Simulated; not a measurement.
Delta-SCF ionisation energy (eV) across the periodic table, ions of charge +2 in their NIST ground configurations, period by period with the f blocks last; some elements are not shown. All-electron calculation, scalar-relativistic Kohn-Sham, r2SCAN, spin-unpolarised, spherical densities, finite nucleus; meta-GGA in the generalised Kohn-Sham scheme; Fermi nuclear charge, rms radius of each element as measured or else 0.836 A^(1/3) + 0.57 fm. Program: a radial shooting solver on a logarithmic mesh with Libxc functionals.

Be 160.51  B 36.634  C 48.314  N 46.502  O 53.663  F 60.814  Ne 67.979
Mg 82.454  Al 27.586  Si 33.997  P 29.521  S 33.995  Cl 38.420  Ar 42.871
K 47.370  Ca 51.922  Sc 24.153  Ti 26.401  V 28.479  Cr 30.442  Mn 32.314  Fe 34.114  Co 35.852  Ni 37.538  Cu 39.178  Zn 40.777  Ga 30.628  Ge 34.857  As 27.570  Se 30.950  Br 34.211  Kr 37.432
Rb 40.638  Sr 43.849  Zr 22.173  Nb 24.399  Mo 26.522  Tc 28.579  Ru 30.588  Rh 32.562  Pd 34.507  Ag 36.431  Cd 38.338  In 27.714  Sn 30.900  Sb 24.223  Te 26.925  I 29.488  Xe 31.992
Cs 34.466  Ba 36.922  Lu 20.357  Hf 21.435  Ta 23.353  W 25.218  Re 27.041  Os 28.833  Ir 30.600  Pt 32.349  Au 34.084  Hg 35.809  Tl 29.754  Pb 32.408  Bi 23.046  Po 25.474  At 27.751  Rn 29.946
Fr 32.092  Ra 34.209  Lr 21.145  Rf 23.969  Db 24.049  Sg 25.352  Bh 26.596  Hs 28.536
La 18.379  Ce 19.861  Pr 20.940  Nd 21.863  Pm 22.661  Sm 23.355  Eu 23.960  Gd 19.331  Tb 24.947  Dy 25.343  Ho 25.683  Er 25.971  Tm 26.212  Yb 26.408
Ac 16.760  Th 17.004  Pa 17.385  U 18.910  Np 20.135  Pu 21.286  Am 22.374  Cm 23.411  Bk 24.402  Cf 25.351  Es 26.263  Fm 27.141  Md 27.985  No 28.799

Spin polarisation and multiplet splitting are left out, so open shells lie too high by an amount that depends on their filling. Spin-orbit splitting is averaged out at the scalar-relativistic level.

Timing: 206 timed runs behind this took 0.03 to 5.2 s of wall time each (median 0.14 s), on one thread (processor not recorded).
